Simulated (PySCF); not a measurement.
Dipole moment (D) of eight compounds of closed-shell metals: PBE beside CAM-B3LYP, computed with PySCF for isolated molecules in the bases named; differences from unrounded values. The eight are the first of their class met in an unordered collection, after screening for sound electronic states; none was chosen by its value, except that the dipole had to exceed 0.05 D. Each molecule has one DFT geometry for both levels.

```tsv
molecule	basis	CAM-B3LYP	PBE	difference
Ga(H)2(OH)(MeCN) (C₂H₆GaNO), SMILES CC#N.[OH][GaH2] (of its parts, which are bonded in the computed structure), neutral, multiplicity 1	def2-TZVP	7.65	7.37	-0.28
Al(AsH2)(OH)2 (AlAsH4O2), SMILES [OH][Al]([OH])[AsH2]	def2-TZVP	2.65	…	…
Ga(H)(Cl)2(NH3) (Cl2GaH4N), SMILES N.[Cl][GaH][Cl] (of its parts, which are bonded in the computed structure), neutral, multiplicity 1	def2-TZVP	6.07	…	…
Ga(F)(Cl)(vinyl) (C2H3ClFGa), SMILES [Ga]([F])([Cl])[CH]=C	def2-TZVP	3.35	3.23	-0.12
Ga(H)(F)(Et) (C₂H₆FGa), SMILES [CH2](C)[GaH][F]	def2-TZVP	2.83	…	…
Al(Cl)(OMe)(SeH) (CH4AlClOSe), SMILES C[O][Al]([Cl])[SeH]	def2-TZVP	0.85	0.71	-0.14
C₃H₈Be, SMILES [CH3][Be][CH2]C	def2-TZVP	0.15	0.14	-0.01
C₃H₇Ga, SMILES C=C[CH2][GaH2]	def2-TZVP	0.75	0.83	0.08
```

**Question.** Some entries are withheld; supply them. (An estimate is asked for; the answer gives what the named calculation found.)

**Answer.** 
- Al(AsH2)(OH)2 (AlAsH4O2), SMILES [OH][Al]([OH])[AsH2], PBE: 2.38
- Al(AsH2)(OH)2 (AlAsH4O2), SMILES [OH][Al]([OH])[AsH2], difference: -0.27
- Ga(H)(Cl)2(NH3) (Cl2GaH4N), SMILES N.[Cl][GaH][Cl] (of its parts, which are bonded in the computed structure), neutral, multiplicity 1, PBE: 5.91
- Ga(H)(Cl)2(NH3) (Cl2GaH4N), SMILES N.[Cl][GaH][Cl] (of its parts, which are bonded in the computed structure), neutral, multiplicity 1, difference: -0.16
- Ga(H)(F)(Et) (C₂H₆FGa), SMILES [CH2](C)[GaH][F], PBE: 2.70
- Ga(H)(F)(Et) (C₂H₆FGa), SMILES [CH2](C)[GaH][F], difference: -0.13

PBE lies below CAM-B3LYP in 7 and above it in 1 of the eight; the mean signed difference is -0.13 and the largest -0.28 D.
